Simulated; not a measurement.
Gas-phase electronic energies from the program, PBE0-D4/def2-TZVP geometries. CBS: MP2 limit from def2 TZ/QZ plus the TZ coupled-cluster correction, frozen cores. This one scheme is used for every species. One conformer a species, not always the lowest.

Consider the substitution at a C–S bond: `C=C([SiH3])S` + `BS` → `BSC(=C)[SiH3]` + H₂S.

```
             level  ΔE (kJ/mol)
    MP2/def2-TZVPP         -9.3
CCSD(T)/def2-TZVPP         -8.5
```

**Question.** What does CCSD(T)/CBS give? (An estimate is asked.)

**Answer.** The calculation gave: -9.5 kJ/mol. The listed levels differ from it by 0.2, 1.0 kJ/mol.

Largest T1 diagnostic among the species: 0.015.

In def2-TZVPP, CCSD(T) changes the Hartree–Fock value by −8.7 kJ/mol (the triples alone add −1.7 kJ/mol) and MP2 changes it by −9.5 kJ/mol. The D4 term adds −5.8 kJ/mol with B3LYP and −3.3 kJ/mol with PBE0; it sums over pairs of atoms, weighted by their polarisabilities, and B3LYP, whose exchange is more repulsive, gets the larger term.

B3LYP here is the variant with VWN-RPA as its local correlation; programs differ in this.

CCSD(T)/CBS has its own doubt, a few kJ/mol and more with outer-core shells, so smaller differences from it don't rank the levels.

Wall-clock times of runs on species here (3 to 12 atoms): PBE0-D4/def2-TZVPP single point (4 runs), 0.25 to 4.2 s each; CCSD(T)/def2-TZVPP single point (4 runs), 0.3 s to 3.3 min each. They ran on 2 to 4 threads of various AMD EPYC and Arm Neoverse processors (where recorded). Some hosts were shared, so the times are rough. The program was a development build.
